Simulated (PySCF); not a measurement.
Isomers of C7H13FSi2.

All values: PBE0/pcSseg-1 (PySCF) at GFN2-xTB geometries, gas phase, one conformer each.

Question: Rank by HOMO energy, highest first.
A. `[CH3:1][C:2]1=[C:3]([F:4])[SiH2:5][Si@@H:6]1[CH:7]1[CH2:8][CH2:9][CH2:10]1` with Si5–Si6–C7–C8 93°, C2–C3–Si5–Si6 0°, C3–Si5–Si6–C7 110°, Si6–C7–C8–C9 131°, C7–C8–C9–C10 -11°
B. `[CH:1]#[C:2][Si@@H:3]([CH3:4])[CH2:5][C@H:6]1[CH2:7][CH2:8][Si@@H:9]1[F:10]` with C2–Si3–C5–C6 -177°, Si3–C5–C6–C7 -177°, C5–C6–C7–C8 137°, C6–C7–C8–Si9 -13°, C7–C8–Si9–F10 122°, C5–C6–Si9–C8 -130°
C. `[CH2:1]=[CH:2][Si@@H:3]1[CH2:4][CH:5]=[C:6]([SiH2:7][CH3:8])[C@@H:9]1[F:10]` with C1–C2–Si3–C4 -126°, C5–C6–Si7–C8 3°, C2–Si3–C4–C5 -104°, Si3–C4–C5–C6 -7°, C5–C6–C9–F10 131°, C2–Si3–C9–C6 106°
D. `[CH3:1][C:2]#[C:3][C@@H:4]([SiH3:5])[SiH2:6]/[CH:7]=[CH:8]/[CH2:9][F:10]` with C3–C4–Si6–C7 -176°, C4–Si6–C7–C8 -107°, C7–C8–C9–F10 -138°
E. `[CH:1]#[C:2][CH2:3][CH2:4][Si:5]1([CH2:6][F:7])[CH2:8][SiH2:9][CH2:10]1` with C2–C3–C4–Si5 57°, C3–C4–Si5–C6 37°, C4–Si5–C6–F7 47°

Answer: D (-6.88 eV), A (-7.17 eV), C (-7.31 eV), E (-7.50 eV), B (-7.80 eV).

Question: Rank by the highest IAO charge on any atom, highest value first.
A. `[CH:1]#[C:2][Si@@H:3]([CH3:4])[CH2:5][C@H:6]1[CH2:7][CH2:8][Si@@H:9]1[F:10]` with C2–Si3–C5–C6 -177°, Si3–C5–C6–C7 -177°, C5–C6–C7–C8 137°, C6–C7–C8–Si9 -13°, C7–C8–Si9–F10 122°, C5–C6–Si9–C8 -130°
B. `[F:1][SiH2:2][C:3]#[C:4][C@H:5]([SiH3:6])[CH:7]1[CH2:8][CH2:9][CH2:10]1` with C4–C5–C7–C8 -170°, C5–C7–C8–C9 130°, C7–C8–C9–C10 -10°, C8–C9–C10–C7 10°, C5–C7–C10–C9 -130°
C. `[CH2:1]=[C:2]([CH3:3])[C@@H:4]1[SiH2:5][CH:6]=[CH:7][SiH2:8][C@H:9]1[F:10]` with C1–C2–C4–Si5 -98°, C2–C4–Si5–C6 -174°, C4–Si5–C6–C7 15°, C6–C7–Si8–C9 13°, C7–Si8–C9–F10 -169°
D. `[CH:1]#[C:2][CH2:3][CH2:4][Si:5]1([CH2:6][F:7])[CH2:8][SiH2:9][CH2:10]1` with C2–C3–C4–Si5 57°, C3–C4–Si5–C6 37°, C4–Si5–C6–F7 47°
E. `[CH3:1][C:2]1=[C:3]([F:4])[SiH2:5][Si@@H:6]1[CH:7]1[CH2:8][CH2:9][CH2:10]1` with Si5–Si6–C7–C8 93°, C2–C3–Si5–Si6 0°, C3–Si5–Si6–C7 110°, Si6–C7–C8–C9 131°, C7–C8–C9–C10 -11°
F. `[CH3:1][C:2]#[C:3][C@@H:4]([SiH3:5])[SiH2:6]/[CH:7]=[CH:8]/[CH2:9][F:10]` with C3–C4–Si6–C7 -176°, C4–Si6–C7–C8 -107°, C7–C8–C9–F10 -138°

Answer: A (+1.177 e), B (+1.113 e), D (+1.042 e), F (+0.782 e), C (+0.748 e), E (+0.600 e).

Question: Rank by HOMO–LUMO gap, lowest first.
A. `[CH3:1][C:2]#[C:3][C@@H:4]([SiH3:5])[SiH2:6]/[CH:7]=[CH:8]/[CH2:9][F:10]` with C3–C4–Si6–C7 -176°, C4–Si6–C7–C8 -107°, C7–C8–C9–F10 -138°
B. `[F:1][SiH2:2][C:3]#[C:4][C@H:5]([SiH3:6])[CH:7]1[CH2:8][CH2:9][CH2:10]1` with C4–C5–C7–C8 -170°, C5–C7–C8–C9 130°, C7–C8–C9–C10 -10°, C8–C9–C10–C7 10°, C5–C7–C10–C9 -130°
C. `[CH:1]#[C:2][Si@@H:3]([CH3:4])[CH2:5][C@H:6]1[CH2:7][CH2:8][Si@@H:9]1[F:10]` with C2–Si3–C5–C6 -177°, Si3–C5–C6–C7 -177°, C5–C6–C7–C8 137°, C6–C7–C8–Si9 -13°, C7–C8–Si9–F10 122°, C5–C6–Si9–C8 -130°
D. `[CH2:1]=[C:2]([CH3:3])[C@@H:4]1[SiH2:5][CH:6]=[CH:7][SiH2:8][C@H:9]1[F:10]` with C1–C2–C4–Si5 -98°, C2–C4–Si5–C6 -174°, C4–Si5–C6–C7 15°, C6–C7–Si8–C9 13°, C7–Si8–C9–F10 -169°
E. `[CH2:1]=[CH:2][Si@@H:3]1[CH2:4][CH:5]=[C:6]([SiH2:7][CH3:8])[C@@H:9]1[F:10]` with C1–C2–Si3–C4 -126°, C5–C6–Si7–C8 3°, C2–Si3–C4–C5 -104°, Si3–C4–C5–C6 -7°, C5–C6–C9–F10 131°, C2–Si3–C9–C6 106°
F. `[CH3:1][C:2]1=[C:3]([F:4])[SiH2:5][Si@@H:6]1[CH:7]1[CH2:8][CH2:9][CH2:10]1` with Si5–Si6–C7–C8 93°, C2–C3–Si5–Si6 0°, C3–Si5–Si6–C7 110°, Si6–C7–C8–C9 131°, C7–C8–C9–C10 -11°

Answer: D (6.03 eV), A (6.17 eV), E (6.80 eV), B (7.00 eV), F (7.18 eV), C (8.06 eV).

All values together:

| SMILES | μ (D) | HOMO (eV) | LUMO (eV) | lowest IAO charge (e) | highest IAO charge (e) | lowest Hirshfeld charge (e) | highest Hirshfeld charge (e) |
| --- | --- | --- | --- | --- | --- | --- | --- |
| F[SiH2]C#C[C@H]([SiH3])C1CCC1 | 2.76 | -7.51 | -0.51 | -0.543 (F) | +1.113 (Si) | -0.212 (F) | +0.438 (Si) |
| C#CCC[Si]1(CF)C[SiH2]C1 | 1.05 | -7.50 | 0.24 | -0.840 (C) | +1.042 (Si) | -0.262 (C) | +0.393 (Si) |
| C=C(C)[C@@H]1[SiH2]C=C[SiH2][C@H]1F | 1.98 | -6.98 | -0.95 | -0.426 (C) | +0.748 (Si) | -0.131 (C) | +0.336 (Si) |
| C=C[Si@@H]1CC=C([SiH2]C)[C@@H]1F | 2.34 | -7.31 | -0.51 | -0.717 (C) | +0.885 (Si) | -0.213 (C) | +0.366 (Si) |
| C#C[Si@@H](C)C[C@H]1CC[Si@@H]1F | 1.76 | -7.80 | 0.26 | -0.717 (C) | +1.177 (Si) | -0.213 (F) | +0.446 (Si) |
| CC#C[C@@H]([SiH3])[SiH2]/C=C/CF | 1.50 | -6.88 | -0.71 | -0.652 (C) | +0.782 (Si) | -0.180 (C) | +0.340 (Si) |
| CC1=C(F)[SiH2][Si@@H]1C1CCC1 | 2.42 | -7.17 | 0.01 | -0.427 (C) | +0.600 (Si) | -0.121 (C) | +0.264 (Si) |

Conformers: `[F:1][SiH2:2][C:3]#[C:4][C@H:5]([SiH3:6])[CH:7]1[CH2:8][CH2:9][CH2:10]1` with C4–C5–C7–C8 -170°, C5–C7–C8–C9 130°, C7–C8–C9–C10 -10°, C8–C9–C10–C7 10°, C5–C7–C10–C9 -130°; `[CH:1]#[C:2][CH2:3][CH2:4][Si:5]1([CH2:6][F:7])[CH2:8][SiH2:9][CH2:10]1` with C2–C3–C4–Si5 57°, C3–C4–Si5–C6 37°, C4–Si5–C6–F7 47°; `[CH2:1]=[C:2]([CH3:3])[C@@H:4]1[SiH2:5][CH:6]=[CH:7][SiH2:8][C@H:9]1[F:10]` with C1–C2–C4–Si5 -98°, C2–C4–Si5–C6 -174°, C4–Si5–C6–C7 15°, C6–C7–Si8–C9 13°, C7–Si8–C9–F10 -169°; `[CH2:1]=[CH:2][Si@@H:3]1[CH2:4][CH:5]=[C:6]([SiH2:7][CH3:8])[C@@H:9]1[F:10]` with C1–C2–Si3–C4 -126°, C5–C6–Si7–C8 3°, C2–Si3–C4–C5 -104°, Si3–C4–C5–C6 -7°, C5–C6–C9–F10 131°, C2–Si3–C9–C6 106°; `[CH:1]#[C:2][Si@@H:3]([CH3:4])[CH2:5][C@H:6]1[CH2:7][CH2:8][Si@@H:9]1[F:10]` with C2–Si3–C5–C6 -177°, Si3–C5–C6–C7 -177°, C5–C6–C7–C8 137°, C6–C7–C8–Si9 -13°, C7–C8–Si9–F10 122°, C5–C6–Si9–C8 -130°; `[CH3:1][C:2]#[C:3][C@@H:4]([SiH3:5])[SiH2:6]/[CH:7]=[CH:8]/[CH2:9][F:10]` with C3–C4–Si6–C7 -176°, C4–Si6–C7–C8 -107°, C7–C8–C9–F10 -138°; `[CH3:1][C:2]1=[C:3]([F:4])[SiH2:5][Si@@H:6]1[CH:7]1[CH2:8][CH2:9][CH2:10]1` with Si5–Si6–C7–C8 93°, C2–C3–Si5–Si6 0°, C3–Si5–Si6–C7 110°, Si6–C7–C8–C9 131°, C7–C8–C9–C10 -11°.

Timing: 7 timed runs behind this (PBE0/pcSseg-1 NMR shielding; inputs of 23 atoms) took 66 s to 2.5 min of wall time each (median 2.3 min), on one thread of Arm Neoverse N1 or Arm Neoverse V2. The hosts were shared with other jobs.
